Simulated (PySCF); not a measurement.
## Correlation energy of Es⁶⁹⁺ (einsteinium, charge +69)

Starting occupation: [Ar] 3d10 4s2. All numbers are calculated (PySCF 2.14, X2C-1e with screened-nucleus spin-orbit coupling, Gaussian nucleus, in an uncontracted even-tempered set (17 s from 6 bohr⁻², ratio 2.6; 15 p from 7.8 bohr⁻², ratio 2.6; 10 d from 7.8 bohr⁻², ratio 2.6; 6 f from 8 bohr⁻², ratio 2.8)). Frozen: [Ar]; 12 electrons correlated; the 84 highest virtual spinors left out.

MP2 pair energies summed by pair of shells (mhartree):

```tsv
pair	energy	share (%)
3d3/2-3d5/2	-192.61	34.5
3d5/2-3d5/2	-136.46	24.4
4s1/2-4s1/2	-65.86	11.8
3d5/2-4s1/2	-63.89	11.4
3d3/2-3d3/2	-59.18	10.6
3d3/2-4s1/2	-40.63	7.3
```

Total MP2 correlation energy: -558.63 mhartree.

The virtual space was cut to 68 spinors, which keep -539.57 of the -558.63 mhartree of MP2 correlation.

```
  level  correlation energy (mhartree)
   CCSD                        -544.01
    (T)                          -0.46
CCSD(T)                        -544.47
```

Diagnostics: T1 = 6.6e-05, largest double amplitude 0.059.

**Question.** Is a single reference adequate?

**Answer.** Yes: T1 lies below 0.03 and no double amplitude reaches 0.07.

The coupled-cluster values are those of the cut space; adding the MP2 remainder, -19.06 mhartree, estimates the full space.

At this charge the one-electron X2C treatment keeps the bare 1/r₁₂, with no two-electron picture change or Breit term. The effect here is smaller than on the frozen 1s shell.

Cost: of two timed runs behind this, the shorter needed 5.7 s of wall time and the longer 87 s, on one thread of Arm Neoverse V2. The hosts were shared, so the times are rough. Work shared with other runs, such as the integrals, isn't counted.
